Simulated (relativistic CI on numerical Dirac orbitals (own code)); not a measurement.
## Inner-shell lines of In³⁷⁺

Method of calculation: Dirac-Coulomb-Breit CI, orbitals from a KLI potential per configuration, model QED (radiative potential, 1s self-energy scaled to tabulated hydrogen-like ionisation energies), unscaled Slater integrals (own radial code, finite nucleus).

CI space (outside the closed core 2s2 2p6): 1s2.3s2, 1s.3s2.3p, 1s.3s2.4p, 1s.3s.3p.4p, 1s2.3s.3p, 1s.3s.3p2. Levels of other configurations are missing.

The table holds the strongest lines. The upper levels have an inner-shell vacancy. Auger decay, open to those above the ionisation limit, is not computed, and radiative decays to configurations outside the model are missing too. Absolute energies can be off by a few tenths of a per cent, so close lines can change order. LS names give the leading component, which can be well under half, for lower levels too. Brackets number the levels in order of energy.

| E (eV) | Upper | Lower | A (s⁻¹) | gA (s⁻¹) |
| --- | --- | --- | --- | --- |
| 27725.4 | 1s.3s.3p2 5P_3 [13] | 1s2.3s.3p 3P°_2 [4] | 2.77e+14 | 1.94e+15 |
| 27727.7 | 1s.3s.3p2 1D_2 [17] | 1s2.3s.3p 1P°_1 [5] | 3.48e+14 | 1.74e+15 |
| 27729.3 | 1s.3s.3p2 3P_1 [14] | 1s2.3s.3p 3P°_2 [4] | 4.40e+14 | 1.32e+15 |
| 27730.2 | 1s.3s2.3p 3P°_1 [6] | 1s2.3s2 1S_0 [1] | 4.00e+14 | 1.20e+15 |
| 27738.0 | 1s.3s.3p2 3P_0 [11] | 1s2.3s.3p 3P°_1 [3] | 1.11e+15 | 1.11e+15 |
| 27740.9 | 1s.3s.3p2 3P_2 [15] | 1s2.3s.3p 3P°_2 [4] | 3.26e+14 | 1.63e+15 |
| 27781.5 | 1s.3s.3p2 3D_3 [20] | 1s2.3s.3p 3P°_2 [4] | 4.22e+14 | 2.96e+15 |
| 27783.1 | 1s.3s.3p2 3P_1 [14] | 1s2.3s.3p 3P°_0 [2] | 7.80e+14 | 2.34e+15 |
| 27787.1 | 1s.3s.3p2 3P_2 [15] | 1s2.3s.3p 3P°_1 [3] | 9.64e+14 | 4.82e+15 |
| 27792.3 | 1s.3s2.3p 1P°_1 [9] | 1s2.3s2 1S_0 [1] | 1.01e+15 | 3.02e+15 |
| 27792.8 | 1s.3s.3p2 1P_1 [24] | 1s2.3s.3p 1P°_1 [5] | 1.47e+15 | 4.40e+15 |
| 27795.9 | 1s.3s.3p2 3P_2 [21] | 1s2.3s.3p 3P°_2 [4] | 1.04e+15 | 5.21e+15 |
| 27798.5 | 1s.3s.3p2 3D_1 [16] | 1s2.3s.3p 3P°_1 [3] | 5.95e+14 | 1.79e+15 |
| 27810.2 | 1s.3s.3p2 3S_1 [22] | 1s2.3s.3p 3P°_2 [4] | 6.19e+14 | 1.86e+15 |
| 28905.4 | 1s.3s.3p.4p 3D_2 [40] | 1s2.3s.3p 3P°_1 [3] | 2.29e+14 | 1.14e+15 |
| 28908.1 | 1s.3s.3p.4p 3D_3 [50] | 1s2.3s.3p 3P°_2 [4] | 2.27e+14 | 1.59e+15 |
| 28911.3 | 1s.3s.3p.4p 3S_1 [51] | 1s2.3s.3p 3P°_2 [4] | 4.06e+14 | 1.22e+15 |
| 28915.7 | 1s.3s.3p.4p 3P_2 [64] | 1s2.3s.3p 1P°_1 [5] | 2.07e+14 | 1.04e+15 |
| 28918.1 | 1s.3s.3p.4p 3D_3 [54] | 1s2.3s.3p 3P°_2 [4] | 1.52e+14 | 1.07e+15 |
| 28919.3 | 1s.3s2.4p 1P°_1 [29] | 1s2.3s2 1S_0 [1] | 3.75e+14 | 1.13e+15 |

Run time: the run behind this took 0.37 s of wall time on one thread (processor not recorded).
